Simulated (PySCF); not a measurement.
C4H10NO, charge +1, triplet, at a GFN2-xTB geometry of the parent state (a higher spin typed on purpose: for a closed-shell molecule this is an excited state); PBE/STO-3G (PySCF).

The PySCF input:
```python
from pyscf import gto, scf, dft

mol = gto.M(
    atom='''
C     1.844512   -0.160326   -0.886132
C     0.816136    0.220325    0.093132
O     0.870031    0.831101    1.092537
N    -0.605328   -0.311013   -0.314959
C    -1.510150    0.839698   -0.498688
C    -1.095042   -1.220787    0.738171
H     2.810454    0.226531   -0.565851
H     1.913712   -1.244710   -0.977816
H     1.613648    0.244727   -1.871890
H    -0.533928   -0.826754   -1.198096
H    -2.514174    0.495270   -0.739116
H    -1.543893    1.419569    0.423003
H    -1.150335    1.477528   -1.304278
H    -0.433545   -2.080429    0.831478
H    -1.119179   -0.688599    1.688485
H    -2.098442   -1.568309    0.499601
''',
    basis='sto-3g',
    charge=1,
    spin=2,
    verbose=4,
)

mf = dft.ROKS(mol)
mf.xc = 'pbe'
mf.kernel()
mf.analyze()
```

Write the output that PySCF gives for this input, abridged.


```
PySCF version 2.14.0

[INPUT] verbose = 4
[INPUT] num. atoms = 16
[INPUT] num. electrons = 48
[INPUT] charge = 1
[INPUT] spin (= nelec alpha-beta = 2S) = 2
[INPUT] symmetry False subgroup None
[INPUT] Mole.unit = angstrom
[INPUT] Symbol           X                Y                Z      unit          X                Y                Z       unit  Magmom
[INPUT]  1 C      1.844512000000  -0.160326000000  -0.886132000000 AA    3.485622513474  -0.302972230647  -1.674546790213 Bohr   0.0
[INPUT]  2 C      0.816136000000   0.220325000000   0.093132000000 AA    1.542273520398   0.416353908395   0.175993973433 Bohr   0.0
[INPUT]  3 O      0.870031000000   0.831101000000   1.092537000000 AA    1.644120309881   1.570553271852   2.064595710954 Bohr   0.0
[INPUT]  4 N     -0.605328000000  -0.311013000000  -0.314959000000 AA   -1.143904135531  -0.587729391179  -0.595186250467 Bohr   0.0
[INPUT]  5 C     -1.510150000000   0.839698000000  -0.498688000000 AA   -2.853769907012   1.586799247345  -0.942383741607 Bohr   0.0
[INPUT]  6 C     -1.095042000000  -1.220787000000   0.738171000000 AA   -2.069329474896  -2.306953086429   1.394941023096 Bohr   0.0
[INPUT]  7 H      2.810454000000   0.226531000000  -0.565851000000 AA    5.310988345688   0.428081548724  -1.069303417311 Bohr   0.0
[INPUT]  8 H      1.913712000000  -1.244710000000  -0.977816000000 AA    3.616391561294  -2.352161004507  -1.847804440218 Bohr   0.0
[INPUT]  9 H      1.613648000000   0.244727000000  -1.871890000000 AA    3.049352781452   0.462467005286  -3.537359435312 Bohr   0.0
[INPUT] 10 H     -0.533928000000  -0.826754000000  -1.198096000000 AA   -1.008977690237  -1.562338632389  -2.264073310937 Bohr   0.0
[INPUT] 11 H     -2.514174000000   0.495270000000  -0.739116000000 AA   -4.751100289502   0.935924657713  -1.396726814284 Bohr   0.0
[INPUT] 12 H     -1.543893000000   1.419569000000   0.423003000000 AA   -2.917534935633   2.682596624923   0.799359819869 Bohr   0.0
[INPUT] 13 H     -1.150335000000   1.477528000000  -1.304278000000 AA   -2.173818101502   2.792123261376  -2.464728210295 Bohr   0.0
[INPUT] 14 H     -0.433545000000  -2.080429000000   0.831478000000 AA   -0.819281312675  -3.931441031603   1.571265698601 Bohr   0.0
[INPUT] 15 H     -1.119179000000  -0.688599000000   1.688485000000 AA   -2.114941794365  -1.301263519649   3.190774215436 Bohr   0.0
[INPUT] 16 H     -2.098442000000  -1.568309000000   0.499601000000 AA   -3.965480668285  -2.963674488691   0.944109061559 Bohr   0.0

nuclear repulsion = 262.054644864349
number of shells = 28
number of NR pGTOs = 120
number of NR cGTOs = 40
basis = sto-3g
ecp = {}

******** <class 'pyscf.dft.roks.ROKS'> ********
method = ROKS
initial guess = minao
damping factor = 0
level_shift factor = 0
DIIS = <class 'pyscf.scf.diis.CDIIS'>
diis_start_cycle = 1
diis_space = 8
diis_damp = 0
SCF conv_tol = 1e-09
SCF conv_tol_grad = None
SCF max_cycles = 50
direct_scf = True
direct_scf_tol = 1e-13
num. doubly occ = 23  num. singly occ = 2
XC library pyscf.dft.libxc version 7.1.2
    S. Lehtola, C. Steigemann, M. J. T. Oliveira, and M. A. L. Marques,  SoftwareX 7, 1–5 (2018)
XC functionals = pbe
    J. P. Perdew, K. Burke, and M. Ernzerhof,  Phys. Rev. Lett. 77, 3865 (1996)
    J. P. Perdew, K. Burke, and M. Ernzerhof,  Phys. Rev. Lett. 78, 1396 (1997)
    J. P. Perdew, K. Burke, and M. Ernzerhof,  Phys. Rev. Lett. 77, 3865 (1996)
    J. P. Perdew, K. Burke, and M. Ernzerhof,  Phys. Rev. Lett. 78, 1396 (1997)
radial grids:
    Treutler-Ahlrichs [JCP 102, 346 (1995); DOI:10.1063/1.469408] (M4) radial grids

becke partition: Becke, JCP 88, 2547 (1988); DOI:10.1063/1.454033
pruning grids: <function nwchem_prune>
grids dens level: 3
symmetrized grids: False
atomic radii adjust function: <function treutler_atomic_radii_adjust>
small_rho_cutoff = 0
Set gradient conv threshold to 3.16228e-05
tot grids = 182536
init E= -284.990799308132
  HOMO = -0.0416076346280861  LUMO = 0.151300318386631  gap/eV = 5.24929
cycle= 1 E= -283.908680192409  delta_E= 1.08  |g|= 0.493  |ddm|= 3.55

WARN: HOMO -0.0884841533314318 >= LUMO -0.0992717321962771

cycle= 2 E= -282.921695071185  delta_E= 0.987  |g|= 1.69  |ddm|= 2.59
  HOMO = -0.166859005939332  LUMO = -0.0392060575230817  gap/eV = 3.47361
cycle= 3 E= -284.015134337965  delta_E= -1.09  |g|= 0.17  |ddm|= 2.21
  HOMO = -0.149606256585486  LUMO = -0.0228586168440375  gap/eV = 3.44898
cycle= 4 E= -284.022969901065  delta_E= -0.00784  |g|= 0.0721  |ddm|= 0.18
  HOMO = -0.15764905636563  LUMO = -0.0235392616512464  gap/eV = 3.64931
cycle= 5 E= -284.025241337336  delta_E= -0.00227  |g|= 0.0123  |ddm|= 0.0858
  HOMO = -0.160141929072978  LUMO = -0.0240612688960023  gap/eV = 3.70294
cycle= 6 E= -284.025286506043  delta_E= -4.52e-05  |g|= 0.00739  |ddm|= 0.0174
  HOMO = -0.160189701025186  LUMO = -0.0240730803082741  gap/eV = 3.70392
cycle= 7 E= -284.025306790008  delta_E= -2.03e-05  |g|= 0.00147  |ddm|= 0.00858
  HOMO = -0.160003549441588  LUMO = -0.0239235007207742  gap/eV = 3.70293
cycle= 8 E= -284.025307554927  delta_E= -7.65e-07  |g|= 0.000251  |ddm|= 0.00164
  HOMO = -0.160052197170541  LUMO = -0.0239731123020103  gap/eV = 3.70290
cycle= 9 E= -284.025307575925  delta_E= -2.1e-08  |g|= 8.85e-05  |ddm|= 0.000354
  HOMO = -0.160048378897592  LUMO = -0.0239729149248089  gap/eV = 3.70280
cycle= 10 E= -284.025307579014  delta_E= -3.09e-09  |g|= 1.74e-05  |ddm|= 9.61e-05
  HOMO = -0.160044554022084  LUMO = -0.0239709555335914  gap/eV = 3.70275
cycle= 11 E= -284.025307579184  delta_E= -1.7e-10  |g|= 4.54e-06  |ddm|= 3.1e-05
  HOMO = -0.160046800213876  LUMO = -0.0239723898733111  gap/eV = 3.70277
Extra cycle  E= -284.025307579168  delta_E= 1.64e-11  |g|= 6.91e-06  |ddm|= 1.56e-05
converged SCF energy = -284.025307579168
**** SCF Summaries ****
Total Energy =                        -284.025307579167645
Nuclear Repulsion Energy =             262.054644864349314
One-electron Energy =                 -893.282631149942517
Two-electron Energy =                  347.202678706425559
Two-electron Coulomb Energy =          387.389022258457373
DFT Exchange-Correlation Energy =      -40.186343552031843
HOMO-LUMO gap [eV] =                     3.702773307220989
**** MO energy ****
                Roothaan           | alpha              | beta
MO #1   energy= -18.8586180571187  | -18.8675095582949  | -18.8497265559439  occ= 2
MO #2   energy= -14.2443729344691  | -14.2454349365555  | -14.2433109323845  occ= 2
MO #3   energy= -9.99189490131296  | -9.9920895547033   | -9.99170024792259  occ= 2
MO #4   energy= -9.99171543580702  | -9.99191085707688  | -9.99152001453716  occ= 2
MO #5   energy= -9.98164248536228  | -9.98605899309436  | -9.97722597762772  occ= 2
MO #6   energy= -9.93862566792729  | -9.93925907065711  | -9.93799226519848  occ= 2
MO #7   energy= -1.21019648865322  | -1.23421370146857  | -1.18617927591287  occ= 2
MO #8   energy= -1.12233219644055  | -1.12773644692047  | -1.11692794592561  occ= 2
MO #9   energy= -0.863212170355146 | -0.864249800125443 | -0.862174540850153 occ= 2
MO #10  energy= -0.857840795602127 | -0.864002363095026 | -0.85167922771355  occ= 2
MO #11  energy= -0.803091417389155 | -0.805113219880951 | -0.801069614446826 occ= 2
MO #12  energy= -0.742515616623206 | -0.749873885969787 | -0.735157369404638 occ= 2
MO #13  energy= -0.672361408890882 | -0.674280020725231 | -0.670442798032599 occ= 2
MO #14  energy= -0.635038628515125 | -0.637589548624003 | -0.632487712048315 occ= 2
MO #15  energy= -0.604422752537126 | -0.617542349189798 | -0.591303299622956 occ= 2
MO #16  energy= -0.560262329511722 | -0.567385909732236 | -0.553138751530051 occ= 2
MO #17  energy= -0.557406711328264 | -0.559749602670436 | -0.555063879529663 occ= 2
MO #18  energy= -0.545214038657368 | -0.551296772231322 | -0.53913147776235  occ= 2
MO #19  energy= -0.540558321004524 | -0.545803748974624 | -0.535312899869344 occ= 2
MO #20  energy= -0.530337738722982 | -0.530960700824629 | -0.529714776597589 occ= 2
MO #21  energy= -0.529026853078037 | -0.53931964458708  | -0.518734121824306 occ= 2
MO #22  energy= -0.501861403977273 | -0.506529173270454 | -0.497193691940314 occ= 2
MO #23  energy= -0.475728573803317 | -0.49692966629288  | -0.454527505999951 occ= 2
MO #24  energy= -0.414411708700556 | -0.461821673688037 | -0.367001099620025 occ= 1
MO #25  energy= -0.160046800213876 | -0.196940195609433 | -0.123153300137573 occ= 1
MO #26  energy= -0.0239723898733111 | -0.0389886574497486 | -0.00895617557191062 occ= 0
MO #27  energy= 0.000731533768468517 | -0.00250458788205415 | 0.00396765067678121 occ= 0
MO #28  energy= 0.0235746860596754 | 0.0218053336446701 | 0.025344031699877  occ= 0
MO #29  energy= 0.0368890919403009 | 0.0342438205848213 | 0.0395343425698285 occ= 0
MO #30  energy= 0.161108784712884  | 0.151040076140593  | 0.171177471717068  occ= 0
MO #31  energy= 0.167191493798596  | 0.165983024773149  | 0.168399958562981  occ= 0
MO #32  energy= 0.178812650959333  | 0.178193595837002  | 0.179431705165288  occ= 0
MO #33  energy= 0.184481690813469  | 0.183456353035693  | 0.185507027133045  occ= 0
 ** Mulliken pop on meta-lowdin orthogonal AOs  **
 ** Mulliken pop  **
pop of  0 C 1s            1.99949
pop of  0 C 2s            1.02099
pop of  0 C 2px           1.03180
pop of  0 C 2py           1.07601
pop of  0 C 2pz           1.00672
pop of  1 C 1s            1.99971
pop of  1 C 2s            0.99071
pop of  1 C 2px           0.84715
pop of  1 C 2py           1.18653
pop of  1 C 2pz           0.99180
pop of  2 O 1s            1.99985
pop of  2 O 2s            1.74864
pop of  2 O 2px           1.07837
pop of  2 O 2py           1.57816
pop of  2 O 2pz           1.47600
pop of  3 N 1s            1.99972
pop of  3 N 2s            1.30749
pop of  3 N 2px           1.19967
pop of  3 N 2py           1.20076
pop of  3 N 2pz           1.20929
pop of  4 C 1s            1.99953
pop of  4 C 2s            1.04159
pop of  4 C 2px           0.99378
pop of  4 C 2py           0.92659
pop of  4 C 2pz           1.12007
pop of  5 C 1s            1.99953
pop of  5 C 2s            1.04159
pop of  5 C 2px           1.08139
pop of  5 C 2py           1.00059
pop of  5 C 2pz           0.95846
pop of  6 H 1s            0.89236
pop of  7 H 1s            0.91675
pop of  8 H 1s            0.91675
pop of  9 H 1s            0.77116
pop of  10 H 1s           0.89854
pop of  11 H 1s           0.89958
pop of  12 H 1s           0.89738
pop of  13 H 1s           0.89738
pop of  14 H 1s           0.89957
pop of  15 H 1s           0.89854
 ** Mulliken atomic charges  **
charge of    0C =     -0.13500
charge of    1C =     -0.01590
charge of    2O =      0.11899
charge of    3N =      0.08306
charge of    4C =     -0.08156
charge of    5C =     -0.08157
charge of    6H =      0.10764
charge of    7H =      0.08325
charge of    8H =      0.08325
charge of    9H =      0.22884
charge of   10H =      0.10146
charge of   11H =      0.10042
charge of   12H =      0.10262
charge of   13H =      0.10262
charge of   14H =      0.10043
charge of   15H =      0.10146

WARN: System has nonzero charge 1; the dipole moment is origin-dependent.
Location of origin: [0. 0. 0.]

Dipole moment(X, Y, Z, Debye): -2.10689, -1.50763, -1.80444
```
